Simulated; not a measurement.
Reactions of `[CH3][Ga]([SiH3])[SH]`.

Gas-phase electronic energies from the program, PBE0-D4/def2-TZVP geometries. CBS: MP2 limit from def2 TZ/QZ plus the TZ coupled-cluster correction, frozen cores. This one scheme is used for every species. For Br, Ga outer-core shells are correlated without core-valence functions, which leaves a few kJ/mol of doubt a bond. Scalar relativity is left out up to krypton. One conformer a species, not always the lowest.

Problem. Order these by ΔE at CCSD(T)/CBS, lowest first. (Estimate.)
A. `[CH3][Ga]([SiH3])[SH]` + `NCCN` → `CNCCN` + `[SiH3][GaH][SH]`
B. `[CH3][Ga]([SiH3])[SH]` + `[SiH3]O[Si]S` → `CS[Si]O[SiH3]` + `[SiH3][GaH][SH]`
C. `[CH3][Ga]([SiH3])[SH]` + `OC(S)S` → `OC(S)S[SiH3]` + `[CH3][GaH][SH]`
D. `[CH3][Ga]([SiH3])[SH]` + `[OH][Al]([OH])[Cl]` → `[OH][Al]([Cl])[O][SiH3]` + `[CH3][GaH][SH]`
E. `[CH3][Ga]([SiH3])[SH]` + `NC(O)(O)F` → `OC(O)(F)N[SiH3]` + `[CH3][GaH][SH]`
F. `[CH3][Ga]([SiH3])[SH]` + HBr → `[SiH3]Br` + `[CH3][GaH][SH]`

Solution. D (-84.8 kJ/mol), F (-69.4 kJ/mol), C (-37.0 kJ/mol), E (-19.2 kJ/mol), B (+47.7 kJ/mol), A (+63.2 kJ/mol).

Largest T1 diagnostic: 0.015, for `[SiH3]O[Si]S`.

Wall-clock times of runs on species here (2 to 15 atoms): PBE0-D4/def2-TZVP relaxation (15 runs), 2.5 s to 1.9 min each; PBE0-D4/def2-TZVP vibrational analysis (12 runs), 3.5 s to 2.6 min each. They ran on 2 to 4 threads of various AMD EPYC, Arm Neoverse and Intel Xeon processors (where recorded). Some hosts were shared, and the program was a development build.
